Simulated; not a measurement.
Reaction (ligand exchange at the Si–C bond): `BC[SiH3]` + `O[SiH](O)[SiH3]` → `O[SiH]([SiH3])O[SiH3]` + `BC`

Program: an electronic-structure code. Geometries: PBE0-D4/def2-TZVP. ΔE: electronic, gas phase. CBS: MP2 limit from def2 TZ/QZ plus the TZ coupled-cluster correction, frozen cores. This one scheme is used for every species. DFT in def2-TZVPP. One conformer a species, not always the lowest.

```csv
level,ΔE (kJ/mol)
BHLYP-D4,-101.3
revPBE,-70.4
```

What does CCSD(T)/CBS give? (Estimate.)

Computed: -87.3 kJ/mol. The listed levels differ from it by -14.0, 16.9 kJ/mol.

What do rigid-rotor, harmonic-oscillator terms from PBE0-D4/def2-TZVP frequencies (298.15 K, 1 bar) make of the CCSD(T)/CBS value? (Estimate.)

The calculation gave: ΔZPE = -1.9 kJ/mol, ΔH = -87.2 kJ/mol, ΔS = 19 J/(mol·K), ΔG = -92.9 kJ/mol. Modes under 50 cm⁻¹ make the entropy rough.

Largest T1 diagnostic among the species: 0.013.

The D4 term adds −3.0 kJ/mol with B3LYP and −2.1 kJ/mol with PBE0; it sums over pairs of atoms, weighted by their polarisabilities, and B3LYP, whose exchange is more repulsive, gets the larger term. From BLYP to BHLYP (50 % exact exchange), in def2-TZVPP and without D4, ΔE moves by −12.7 kJ/mol. Leaving LDA and LC-ωPBE aside and taking each functional with its dispersion term where it has one, the values, not all of them listed here, spread over 29.3 kJ/mol, from BHLYP-D4 to revPBE-D4.

B3LYP here is the variant with VWN-RPA as its local correlation; programs differ in this.

Wall-clock times of runs on species here (7 to 13 atoms): revPBE-D4/def2-TZVPP single point (4 runs), 1.2 to 7 s each on 2 threads; PBE0-D4/def2-TZVP vibrational analysis (4 runs), 38 s to 2.1 min each on 2 threads, plus one NVIDIA H100 GPU for 2 of the runs. They ran on AMD EPYC 7R13 or Arm Neoverse V1 (where recorded). Some hosts and some GPUs were shared, so the times are rough. The program was a development build.
